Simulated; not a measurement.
Reaction (formal hydrolysis of a B–C bond): `O=CB[SiH3]` + H₂O → `OB[SiH3]` + `C=O`

Calculated with an electronic-structure code (gas phase, PBE0-D4/def2-TZVP geometries, no zero-point term in ΔE). CCSD(T)/CBS adds triple-zeta CCSD(T) − MP2 to the extrapolated MP2 energy (def2 sets, frozen cores). This one scheme is used for every species. DFT in def2-TZVPP. HSE06 is defined as in plane-wave codes. Each species was taken in one conformer, which may not be the lowest.

Problem. Is it downhill or uphill in electronic energy at CCSD(T)/CBS, and by how much? (Estimate.)

Solution. The program gave: Downhill: ΔE = -133.2 kJ/mol.

Problem. What do these levels give: revPBE-D4, HSE06-D4, PBE-QIDH, r2SCANh, LC-ωPBE, CCSD(T)/def2-SVP? (Best estimate.)

Solution. The calculation gave: revPBE-D4 -119.2, HSE06-D4 -130.6, PBE-QIDH -136.8, r2SCANh -130.4, LC-ωPBE -138.4, CCSD(T)/def2-SVP -164.3 kJ/mol.

Largest T1 diagnostic among the species: 0.021, so the coupled-cluster value is less sure than usual.

From BLYP to BHLYP (50 % exact exchange), in def2-TZVPP and without D4, ΔE moves by −15.9 kJ/mol. At CCSD(T), def2-SVP lies −31.1 kJ/mol from the extrapolated value and def2-TZVPP −5.6 kJ/mol. In def2-TZVPP, CCSD(T) changes the Hartree–Fock value by +25.8 kJ/mol (the triples alone add +5.3 kJ/mol) and MP2 changes it by +26.5 kJ/mol.

Wall times of runs on species here (3 to 9 atoms): HSE06-D4/def2-TZVPP single point, 0.45 s; PBE-D4/def2-TZVPP single point (4 runs), 0.25 to 3.1 s each; LC-wPBE/def2-TZVPP single point (2 runs), 1.9 to 2.9 s each; PBE0-D4/def2-TZVP vibrational analysis (4 runs), 0.8 s to 2.1 min each. They ran on 2 threads of Arm Neoverse V1 (where recorded). Some hosts were shared with other jobs. The program was a development build.
